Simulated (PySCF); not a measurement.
## Heteronuclear NMR

Cartesian coordinates in Å; atom numbers follow the order of the lines, from 1:
```xyz
12

C    -1.9159    0.0253    0.0153
N    -0.5074    0.2851    0.2032
C     0.4391   -0.4815   -0.3518
O     0.2743   -1.4469   -1.0508
C     1.8611    0.0322    0.0225
F     2.0395    0.0223    1.3578
F     2.0284    1.3126   -0.3630
F     2.8332   -0.6838   -0.5215
H    -2.3965    0.8759   -0.4687
H    -2.0089   -0.8546   -0.6185
H    -2.3971   -0.1636    0.9753
H    -0.2486    1.0762    0.7743
```

Theory: σ from GIAO-PBE0/pcSseg-1, geometry from GFN2-xTB, in PySCF 2.14.0 with density-fitted response routines (in vacuum, one conformer, one averaged value for each set of equivalent atoms, relativity neglected).

(1) What are the ¹⁹F shifts?

(2) Predict the ¹⁵N NMR data.

(3) Predict the ¹⁷O NMR data.

Results:

(1) 
| atoms | environment | σ (ppm) | δ (ppm) |
| --- | --- | --- | --- |
| F6/F7/F8 | fluorine of a CF3 group | 261.1 | -74.9 |

Shieldings were converted by a linear fit to measured shifts: ¹⁹F (scatter 6.0 ppm rms, 7.0 ppm with the 5 outliers that the fit left out vs CFCl3, solution or neat liquid, with a term for F on sp3 carbon). Occasional misses reach two or three times the rms, and more in compound classes unlike the fitted ones.

On a 400 MHz spectrometer ¹⁹F resonates near 376.4 MHz, so 1 ppm is 376.4 Hz.

(2) 
```tsv
atoms	environment	σ (ppm)	δ (ppm)
N2	amide-type nitrogen	149.7	-286.0
```

Shieldings were converted by a linear fit to measured shifts: ¹⁵N (scatter 6.3 ppm rms vs CH3NO2, solution or neat liquid). A few per cent of atoms miss by over 2 rms, more outside the fitted compound classes.

On a 500 MHz spectrometer ¹⁵N resonates near 50.7 MHz, so 1 ppm is 50.7 Hz.

(3) 
| atoms | environment | σ (ppm) | δ (ppm) |
| --- | --- | --- | --- |
| O4 | amide-type carbonyl oxygen | -53.1 | 315.1 |

Shieldings were converted by a linear fit to measured shifts: ¹⁷O (scatter 10.7 ppm rms, 12.2 ppm with the 3 outliers that the fit left out vs liquid water, solution or neat liquid). Occasional misses reach two or three times the rms, and more in compound classes unlike the fitted ones.

On a 400 MHz spectrometer ¹⁷O resonates near 54.2 MHz, so 1 ppm is 54.2 Hz.

Hydrogen bonding in solution shields acid and N–H amide carbonyl oxygens by tens of ppm.

Time and hardware: the PBE0/pcSseg-1 NMR shielding run behind this (12 atoms in its input) took 17 s (wall time) on one thread (processor not recorded).
